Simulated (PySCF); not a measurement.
NICS in isomers of C4H4FN3.

NICS is the negative of the GIAO shielding at a point without a nucleus: at the ring centre (0) and 1 Å above and below it (1); zz is the component along the ring normal. Level: GIAO PBE0/pcSseg-1 (PySCF, non-relativistic, gas phase) on the GFN2-xTB geometries, one conformer each. Atom numbers follow the mapped SMILES.

Problem. Order these rings by mean NICS(1)zz, lowest (most negative) first (ppm).
A. ring N3–N4–C5–C6–N8 in `[CH2:1]=[CH:2][n:3]1[n:4][cH:5][c:6]([F:7])[n:8]1`
B. ring N3–C4–N5–N6–C7 in `[CH2:1]=[CH:2][n:3]1[cH:4][n:5][n:6][c:7]1[F:8]`
C. ring C2–N3–C4–N5–N6–C7 in `[CH3:1][c:2]1[n:3][cH:4][n:5][n:6][c:7]1[F:8]`

Solution. A (-28.3), C (-26.4), B (-23.9).

| SMILES | ring | NICS(0) | NICS(1) | NICS(1)zz | HOMA | rms pucker (Å) | ring atoms with four or more neighbours |
| --- | --- | --- | --- | --- | --- | --- | --- |
| C=Cn1ncc(F)n1 | 5-membered ring with 3 N; formal bonds all aromatic | -12.8 | -11.9 | -28.3 | 0.98 | 0.00 | 0 |
| Cc1ncnnc1F | 6-membered ring with 3 N; formal bonds all aromatic | -5.6 | -11.0 | -26.4 | 0.96 | 0.00 | 0 |
| C=Cn1cnnc1F | 5-membered ring with 3 N; formal bonds all aromatic | -10.4 | -9.4 | -23.9 | 0.84 | 0.00 | 0 |

NICS(0) gives another order. The isotropic NICS(1) gives the same order. HOMA uses Krygowski's 1993 parameters. NICS(1) and NICS(1)zz are means over the two faces.

Cost: 3 timed runs behind this (PBE0/pcSseg-1 NMR shielding; inputs of 12 atoms) took 17 to 48 s of wall time each, on one thread of AMD EPYC 7R43 (where recorded). Some hosts were shared with other jobs.
